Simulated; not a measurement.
Isolated molecules relaxed with PBE0-D4/def2-TZVP; ΔE leaves out vibrations. CCSD(T)/CBS is the MP2 limit (def2-TZVPP, def2-QZVPP) plus CCSD(T) − MP2 in def2-TZVPP, frozen cores. Functionals use def2-TZVPP. Each species was taken in one conformer, which may not be the lowest.

Consider the formal exchange of groups at the Si–S bond: `O=CS[SiH2]O` + `C=CC(F)Cl` → `O[SiH2]C(F)Cl` + `C=CSC=O`.

```json
{"level": "r2SCAN-D4", "ΔE (kJ/mol)": "91.7"}
{"level": "PBE0-D4", "ΔE (kJ/mol)": "93.6"}
{"level": "ωB97X-V", "ΔE (kJ/mol)": "95.9"}
{"level": "B2PLYP", "ΔE (kJ/mol)": "92.5"}
```

Problem. What does CCSD(T)/CBS give? (An estimate is asked.)

Solution. The program gave: +96.9 kJ/mol. The listed levels differ from it by -5.2, -3.3, -1.0, -4.4 kJ/mol.

Largest T1 diagnostic among the species: 0.016.

In def2-TZVPP, CCSD(T) changes the Hartree–Fock value by −4.6 kJ/mol (the triples alone add −1.2 kJ/mol) and MP2 changes it by −3.2 kJ/mol. From PBE to PBE0 (25 % exact exchange), in def2-TZVPP and without D4, ΔE moves by +7.9 kJ/mol.

CCSD(T)/CBS has its own doubt, a few kJ/mol and more with outer-core shells, so smaller differences from it don't rank the levels.

Wall-clock times of runs on species here (9 atoms): PBE0-D4/def2-TZVPP single point (4 runs), 2.8 to 4.6 s each on 2 to 4 threads; PBE0-D4/def2-TZVP vibrational analysis (2 runs), 2.5 to 3.2 min each on 2 threads. They ran on various AMD EPYC and Arm Neoverse processors. The hosts were shared, so the times are rough. The program was a development build.
